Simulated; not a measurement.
Reactions of AlFH2Se (`[F][AlH][SeH]`).

Gas-phase electronic energies from the program, PBE0-D4/def2-TZVP geometries. CBS: MP2 limit from def2 TZ/QZ plus the TZ coupled-cluster correction, frozen cores. This one scheme is used for every species. Elements past krypton have def2 core potentials. For Br, Ga, In, Se outer-core shells are correlated without core-valence functions, which leaves a few kJ/mol of doubt a bond. Scalar relativity is left out up to krypton. Each species was taken in one conformer, which may not be the lowest.

```
                                                                       reaction  HF/CBS(def2) (eV)  CCSD(T)/CBS(def2) (eV)
              `[F][AlH][SeH]` + `CCC[SiH2]S` → `C[CH2][AlH][SeH]` + `FC[SiH2]S`               2.75                    2.77
                         `[F][AlH][SeH]` + silanol → `[F][AlH][O][SiH3]` + H₂Se              -0.59                   -0.43
        `[F][AlH][SeH]` + `N=[C](N)[GaH2]` → `N=[C](N)[AlH][F]` + `[GaH2][SeH]`              -0.03                    0.02
`[F][AlH][SeH]` + `C[O][In]([OH])[Br]` → `C[O][AlH][SeH]` + `[OH][In]([F])[Br]`               0.12                    0.26
                       `[F][AlH][SeH]` + `[SiH3]S` → `[F][AlH][S][SiH3]` + H₂Se               0.06                    0.01
                              `[F][AlH][SeH]` + CH₃NH₂ → `C[NH][AlH][F]` + H₂Se               0.29                    0.29
               `[F][AlH][SeH]` + `CC(F)[SiH3]` → `[AlH2][SeH]` + `CC(F)[SiH2]F`               0.47                    0.57
                  `[F][AlH][SeH]` + `CC(C)=CN` → `[NH2][AlH][SeH]` + `CC(C)=CF`               1.09                    1.18
                         `[F][AlH][SeH]` + `NCBO` → `O[BH][AlH][F]` + `NC[SeH]`               2.31                    2.33
```

Largest T1 diagnostic: 0.015, for `C[O][In]([OH])[Br]`.

Wall times of runs on species here (3 to 15 atoms): PBE0-D4/def2-TZVP relaxation (26 runs), 3.7 s to 2 min each on 2 to 4 threads, plus one NVIDIA H100 GPU for 2 of the runs; PBE0-D4/def2-TZVP vibrational analysis (19 runs), 4.5 s to 3.2 min each on 2 to 4 threads. They ran on various AMD EPYC, Arm Neoverse and Intel Xeon processors (where recorded). Some hosts and some GPUs were shared, and the program was a development build.
